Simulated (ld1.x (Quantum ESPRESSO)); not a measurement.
**Scattering properties, RRKJ potential for uranium (U)**

- Element: uranium (U)
- Generator: ld1.x (Quantum ESPRESSO) 7.5
- Type: norm-conserving RRKJ (Kleinman–Bylander form)
- Functional: PBE
- Relativity: scalar-relativistic
- Frozen core: [Xe] 4f14 5d10
- Valence charge: 14
- Reference configuration: 5f3 6s2 6p6 6d1 7s1.5 7p0 (charge +0.5)
- Partial waves: 6p (bound): rc 3.00 bohr; 6d (bound): rc 3.45 bohr; 5f (bound): rc 1.35 bohr; 6s (bound): rc 2.70 bohr
- Local potential: the s channel
- Core correction: none
- rho0: 0.005

Occupied shells without a wave of their own: 7s. They enter only through the test configuration that unscreens the potential.

The phase is arctan(r·u′/u) with u = r·R(r), unwrapped; energies in Ry, scanned from -6 to 5 Ry. A pole is an energy at which the radial function vanishes at the test radius. The pseudo phase is shifted by a multiple of π to meet the all-electron one at the reference energy, and phase errors are pseudo minus all-electron; the curves can meet again beyond the range given. Levels narrower than the energy grid can be missing from the lists of poles. n/a: not evaluated, since a narrow level or a reset projector energy made the automatic matching unsafe.

```csv
channel,radius (bohr),reference energy (Ry),"poles, all-electron","poles, pseudo",unbroken range about the reference energy with phases within 0.05 rad,phase error 1 Ry above the reference energy (rad)
s,3.75,-3.73,0.61,"-0.34, 3.07",n/a,n/a
p,3.75,-1.92,"-1.88, 1.75","-1.88, 1.21",below -0.5,-0.013
d,3.75,-0.37,"0.04, 3.57","0.03, 3.11",below 1.0,-0.011
f,3.75,-0.46,"-0.42, 2.18","-0.42, 1.88",below 0.3,-0.173
```

An occupied level of the Bessel-basis test differs from the generator's by 0.61 Ry, so cutoffs and ghosts were not judged. The potential misses its own reference levels by up to 4.5 eV, so it is not fit for use.

Phases in the p channel:

```csv
E (Ry),all-electron,pseudo
-6.00,1.455,1.455
-5.48,1.449,1.449
-4.96,1.442,1.441
-4.44,1.433,1.433
-3.92,1.421,1.421
-3.40,1.406,1.406
-2.88,1.384,1.383
-2.36,1.337,1.336
-1.84,-1.635,-1.636
-1.32,-1.807,-1.811
-0.80,-1.917,-1.935
-0.28,-2.218,-2.365
0.24,-3.708,-4.154
0.76,-4.466,-4.595
1.28,-4.637,-4.727
1.80,-4.720,-4.821
2.32,-4.782,-4.959
2.84,-4.853,-5.524
3.36,-4.980,-7.381
3.88,-5.487,-7.681
4.40,-7.291,-7.772
4.92,-7.644,-7.822
```

The calculation behind this needed 10 s of wall time on one thread (processor not recorded).
